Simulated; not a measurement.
Question: The mean radii <r> (bohr) of the occupied orbitals of an atom or ion are listed with their occupations. Method: Dirac Kohn-Sham, LDA (Slater exchange, Perdew-Wang correlation), spin-unpolarised, spherical densities, point nucleus; computed with a radial shooting solver on a logarithmic mesh with Libxc functionals.

| orbital | occ. | <r> |
|---|---|---|
| 1s1/2 | 2 | 0.01480 |
| 2s1/2 | 2 | 0.06148 |
| 2p1/2 | 2 | 0.05012 |
| 2p3/2 | 4 | 0.05968 |
| 3s1/2 | 2 | 0.1599 |
| 3p1/2 | 2 | 0.1507 |
| 3p3/2 | 4 | 0.1680 |
| 3d3/2 | 4 | 0.1453 |
| 3d5/2 | 6 | 0.1505 |
| 4s1/2 | 2 | 0.3501 |
| 4p1/2 | 2 | 0.3496 |
| 4p3/2 | 4 | 0.3853 |
| 4d3/2 | 4 | 0.3852 |
| 4d5/2 | 6 | 0.3962 |
| 4f5/2 | 6 | 0.3944 |
| 4f7/2 | 8 | 0.4001 |
| 5s1/2 | 2 | 0.7495 |
| 5p1/2 | 2 | 0.7879 |
| 5p3/2 | 4 | 0.8708 |
| 5d3/2 | 4 | 1.011 |
| 5d5/2 | 6 | 1.043 |
| 6s1/2 | 2 | 1.688 |
| 6p1/2 | 2 | 1.885 |
| 6p3/2 | 1 | 2.080 |
| 7d3/2 | 1 | 5.683 |

Name the element and its charge. Open shells, if any, fill j = l - 1/2 first.

Answer: Z = 87, francium, charge +3: Fr3+ in [Hg] 6p3 7d1. The 1s radius gives Z: for a bare nucleus <r> = (2 gamma + 1)/(2Z) with gamma = sqrt(1 - (Z/c)^2), 0.01463 bohr for Z = 87, and screening makes it slightly larger (0.01480 here). The occupations add up to 84, and the charge is Z minus that.

Time and hardware: the run behind this took 0.18 s of wall time on one thread (processor not recorded).
